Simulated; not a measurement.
The neptunium ion Np+, 92 electrons, occupied as [Rn] 5f4 6d1 7s1 (the NIST ground configuration).

Method: scalar-relativistic Kohn-Sham, Slater X-alpha with alpha = 0.586, spin-polarised, spherical densities, point nucleus; open shells are filled with parallel spins first (spin-orbit coupling, left out, can overturn this in heavy ions); computed with a radial shooting solver on a logarithmic mesh with Libxc functionals.

Energy parts (eV):
| part | energy |
|---|---|
| total | -780623.32 |
| kinetic | 923683.42 |
| electron-nucleus | -1982556.53 |
| Hartree | 289160.87 |
| exchange | -10911.09 |

Orbitals (lengths in bohr, moments of r in powers of bohr):
| orbital | occ. | eigenvalue (eV) | <r> | <r^4> |
|---|---|---|---|---|
| 1s up | 1 | -119014.6 | 0.01343 | 1.848e-07 |
| 1s down | 1 | -119014.6 | 0.01343 | 1.848e-07 |
| 2s up | 1 | -22329.20 | 0.05641 | 0.00002522 |
| 2s down | 1 | -22329.17 | 0.05641 | 0.00002522 |
| 2p up | 3 | -18469.04 | 0.05275 | 0.00002326 |
| 2p down | 3 | -18469.02 | 0.05275 | 0.00002326 |
| 3s up | 1 | -5654.635 | 0.1456 | 0.0008910 |
| 3s down | 1 | -5654.314 | 0.1456 | 0.0008909 |
| 3p up | 3 | -4587.319 | 0.1502 | 0.001073 |
| 3p down | 3 | -4586.987 | 0.1502 | 0.001073 |
| 3d up | 5 | -3678.563 | 0.1367 | 0.0008301 |
| 3d down | 5 | -3678.292 | 0.1367 | 0.0008300 |
| 4s up | 1 | -1449.923 | 0.3152 | 0.01797 |
| 4s down | 1 | -1449.668 | 0.3152 | 0.01797 |
| 4p up | 3 | -1101.949 | 0.3403 | 0.02519 |
| 4p down | 3 | -1101.711 | 0.3403 | 0.02518 |
| 4d up | 5 | -758.0779 | 0.3531 | 0.03163 |
| 4d down | 5 | -757.8162 | 0.3531 | 0.03160 |
| 4f up | 7 | -395.3359 | 0.3487 | 0.03606 |
| 4f down | 7 | -394.9738 | 0.3486 | 0.03596 |
| 5s up | 1 | -327.8321 | 0.6542 | 0.3207 |
| 5s down | 1 | -326.6105 | 0.6532 | 0.3187 |
| 5p up | 3 | -219.6430 | 0.7383 | 0.5346 |
| 5p down | 3 | -218.0622 | 0.7368 | 0.5303 |
| 5d up | 5 | -107.7552 | 0.8669 | 1.103 |
| 5d down | 5 | -105.7823 | 0.8646 | 1.092 |
| 5f up | 4 | -8.7293 | 1.443 | 16.84 |
| 5f down | 0 | -6.3960 | 1.444 | 17.34 |
| 6s up | 1 | -54.6310 | 1.441 | 7.741 |
| 6s down | 1 | -52.2555 | 1.443 | 7.786 |
| 6p up | 3 | -28.7951 | 1.793 | 19.81 |
| 6p down | 3 | -26.5664 | 1.794 | 19.76 |
| 6d up | 1 | -7.1710 | 3.031 | 202.8 |
| 6d down | 0 | -4.9422 | 3.083 | 246.9 |
| 7s up | 1 | -9.0653 | 3.743 | 361.2 |
| 7s down | 0 | -6.7516 | 3.860 | 441.4 |

The highest occupied level is 6d up at -7.171 eV. Summed over all electrons, <r^2> = 81.30 bohr^2, which gives a Langevin (diamagnetic) susceptibility term of -64.4 x 10^-6 cm^3/mol. Spin moment in Bohr magnetons: 6. The density falls to 0.001 e/bohr^3 at r = 4.81 bohr. For comparison, the ionisation energy in NIST's Atomic Spectra Database is 11.5 eV (semi-empirical). In exact Kohn-Sham theory the highest level is minus the ionisation energy, but local and semilocal functionals leave it too shallow, through self-interaction and a potential that decays too fast; potentials with the right tail come closer.

Timing: the calculation behind this needed 0.5 s of wall time on one thread (processor not recorded).
